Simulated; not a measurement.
LaF, closed-shell singlet (the spin of the measured ground state), most abundant isotopes (138.9064 and 18.9984 u). Constants from fifth-degree fits in 1/R to seven points on the lowest solution found; no spin–orbit coupling, no relativity up to Kr; ω_e x_e and α_e move by some per cent with the fit.

Correlated levels freeze the inner cores; with def2 sets outer-core shells near the valence are correlated too. CBS(a, b) extrapolates the correlation energy as X⁻³ and adds the Hartree–Fock energy of set b.

Codes used: unnamed code (Gaussian orbitals).  In def2 rows elements past Kr take small-core potentials, without spin–orbit coupling.

```csv
level,r_e (Å),ω_e (cm⁻¹),ω_e x_e (cm⁻¹),α_e (cm⁻¹)
PBE/def2-TZVPP,2.0706,568.3,2.17,0.00124
"CCSD(T)/CBS(def2-TZVPP, def2-QZVPP)",2.0583,570.4,2.07,0.00123
```

D_e from total energies of the atoms and the molecule: 6.73 eV at CCSD(T)/CBS(def2-TZVPP, def2-QZVPP).

Task: Derive the rotational constants, the centrifugal constant, the fundamental, the zero-point energy and the force constant, and test the Morse rule for the well depth.

Result: 
μ = 16.71260 u.
- PBE/def2-TZVPP: B_e = 16.8576/(μ r_e²) = 0.23526 cm⁻¹; B₀ = B_e − α_e/2 = 0.23464 cm⁻¹; D = 4B_e³/ω_e² = 1.61e-07 cm⁻¹; fundamental ω_e − 2ω_e x_e = 564 cm⁻¹; zero-point energy ω_e/2 − ω_e x_e/4 = 284 cm⁻¹; k = μ(2πcω_e)² = 318 N/m; the line J = 1 ← 0 at 2B₀ = 14.07 GHz
- CCSD(T)/CBS(def2-TZVPP, def2-QZVPP): B_e = 16.8576/(μ r_e²) = 0.23810 cm⁻¹; B₀ = B_e − α_e/2 = 0.23748 cm⁻¹; D = 4B_e³/ω_e² = 1.66e-07 cm⁻¹; fundamental ω_e − 2ω_e x_e = 566 cm⁻¹; zero-point energy ω_e/2 − ω_e x_e/4 = 285 cm⁻¹; k = μ(2πcω_e)² = 320 N/m; the line J = 1 ← 0 at 2B₀ = 14.24 GHz; a Morse well would hold ω_e²/(4ω_e x_e) = 4.88 eV against the computed D_e of 6.73 eV

Doubts at one or more of the structures used: a restricted determinant that unrestricted orbitals would lower (CCSD(T)/CBS(def2-TZVPP, def2-QZVPP)).

The program is a quantum-chemistry and plane-wave code.
